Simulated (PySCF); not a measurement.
Intended: CuI, singlet, geometry from GFN2-xTB (such geometries of metal compounds can be far from the true shape) (core potentials on I), HF/def2-SV(P) in PySCF.

PySCF was given this input:
```python
from pyscf import gto, scf

mol = gto.M(
    atom='''
Cu   -0.00000000   -0.00000000
I     0.00000000    0.00000000    0.85034572
''',
    basis='def2-sv(p)',
    ecp={'I': 'def2-sv(p)'},
    charge=0,
    spin=0,
    verbose=4,
)

mf = scf.RHF(mol)
mf.kernel()
```

The log (banner, timings and long lists left out):

```
Traceback (most recent call last):
  File "input.py", line 3, in <module>
  File "site-packages/pyscf/gto/mole.py", line 119, in M
  File "site-packages/pyscf/gto/mole.py", line 2558, in build
  File "site-packages/pyscf/gto/mole.py", line 392, in format_atom
  File "site-packages/pyscf/gto/mole.py", line 4028, in from_zmatrix
ValueError: Zmatrix format error at L1 I     0.00000000    0.00000000    0.85034572
```

**Question.** What went wrong, and how is it mended?

**Answer.** The z coordinate of atom 1 was lost. The program stops before any SCF cycle: `ValueError: Zmatrix format error at L1 I     0.00000000    0.00000000    0.85034572`. Mend: give three coordinates.
```diff
     atom='''
-Cu   -0.00000000   -0.00000000
-I     0.00000000    0.00000000    0.85034572
+Cu   -0.000000   -0.000000   -1.554080
+I     0.000000    0.000000    0.850346
 ''',
```
The mended run converges to -1935.41674 Eh.
